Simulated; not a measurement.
Total energies of Ru(C5H4NH2)2 (C10H12N2Ru) from the program at PBE0-D4/def2-SVP, gas phase (1 Eh = 27.2114 eV = 2625.5 kJ/mol). The reference geometry is relaxed at PBE-D4/def2-SVP.

Cartesian coordinates in Å:
```
Ru 0.000 0.000 -0.001
C -0.477 -2.042 -0.776
N -1.746 -2.554 -1.065
C 0.384 -1.327 -1.689
C 1.625 -1.032 -1.004
C 1.514 -1.517 0.343
C 0.204 -2.113 0.497
H -2.016 -3.343 -0.474
H -1.884 -2.777 -2.052
H 0.157 -1.110 -2.740
H 2.499 -0.536 -1.444
H 2.287 -1.458 1.119
H -0.185 -2.601 1.400
C 0.477 2.041 0.777
N 1.746 2.552 1.070
C -0.201 2.115 -0.496
C -1.512 1.519 -0.347
C -1.626 1.032 1.000
C -0.387 1.325 1.688
H 1.883 2.772 2.058
H 2.016 3.343 0.482
H 0.190 2.603 -1.398
H -2.284 1.461 -1.124
H -2.501 0.536 1.437
H -0.162 1.108 2.740
```

```json
{"state": "charge 0 singlet", "geometry": "reference", "energy (Eh)": "-591.81610"}
{"state": "charge 1 doublet", "geometry": "reference", "energy (Eh)": "-591.58258"}
{"state": "charge 0 triplet", "geometry": "relaxed at PBE-D4/def2-SVP", "energy (Eh)": "-591.73015"}
{"state": "free Ru atom (quintet)", "geometry": "–", "energy (Eh)": "-94.77040"}
{"state": "free C atom (triplet)", "geometry": "–", "energy (Eh)": "-37.76066"}
{"state": "free N atom (quartet)", "geometry": "–", "energy (Eh)": "-54.47898"}
{"state": "free H atom (doublet)", "geometry": "–", "energy (Eh)": "-0.50029"}
```

In the def2 sets Ru takes a core potential; there is no spin–orbit coupling.

Task: Work out the vertical ionisation energy to the doublet.

Result: E(charge 1 doublet) − E(charge 0 singlet) = -591.58258 − (-591.81610) = 0.23352 Eh = 6.35 eV. For comparison, −ε of the highest occupied level is 5.06 eV at this level, 1.29 eV less.

Task: Which of the charge 0 states is lowest, and how far above it are the others?

Result: The singlet. triplet: -591.73015 − (-591.81610) = 0.08595 Eh = 225.7 kJ/mol. A quintet, which d6 allows, wasn't run and may lie lower.

Task: What is the binding energy per atom against free atoms?

Result: Atoms: 1 × (-94.77040) + 10 × (-37.76066) + 2 × (-54.47898) + 12 × (-0.50029) = -587.33844 Eh. Binding: -587.33844 − (-591.81610) = 4.47766 Eh = 121.84 eV, or 4.87 eV for each of 25 atoms (no zero-point energy, no counterpoise term).

Run times: 3 timed runs behind this (PBE0-D4/def2-SVP single point; inputs of 25 atoms) took 12 to 87 s of wall time each, on 4 threads of Arm Neoverse V2. Launch command: `dft run in.yaml --threads 4 --pin off --events-out ev --progress --plain --max-ram 6963MiB`. The hosts were shared, and the program was a development build.
